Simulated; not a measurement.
Q: The mean radii <r> (bohr) of the occupied orbitals of an atom or ion are listed with their occupations. All-electron calculation, Dirac Kohn-Sham, LDA (Slater exchange, Perdew-Wang correlation), spin-unpolarised, spherical densities, point nucleus. Program: a radial shooting solver on a logarithmic mesh with Libxc functionals.

orbital  occ.      <r>
1s1/2       2  0.01045
2s1/2       2  0.04299
2p1/2       2  0.03383
2p3/2       4  0.04656
3s1/2       2   0.1135
3p1/2       2   0.1056
3p3/2       4   0.1283
3d3/2       4   0.1095
3d5/2       6   0.1158
4s1/2       2   0.2440
4p1/2       2   0.2404
4p3/2       4   0.2825
4d3/2       4   0.2743
4d5/2       6   0.2857
4f5/2       6   0.2656
4f7/2       8   0.2709
5s1/2       2   0.4865
5p1/2       2   0.4973
5p3/2       4   0.5825
5d3/2       4   0.6224
5d5/2       6   0.6492
6s1/2       2    1.023
6p1/2       2    1.106
5f5/2       6   0.7918
5f7/2       8   0.8121
6p3/2       4    1.341
6d3/2       4    1.721

Name the element and its charge. Open shells, if any, fill j = l - 1/2 first.

A: Z = 108, hassium, charge +4: Hs4+ in [Rn] 5f14 6d4. The 1s radius gives Z: for a bare nucleus <r> = (2 gamma + 1)/(2Z) with gamma = sqrt(1 - (Z/c)^2), 0.01033 bohr for Z = 108, and screening makes it slightly larger (0.01045 here). The occupations add up to 104, and the charge is Z minus that.

The calculation behind this took 0.25 s of wall time on one thread (processor not recorded).
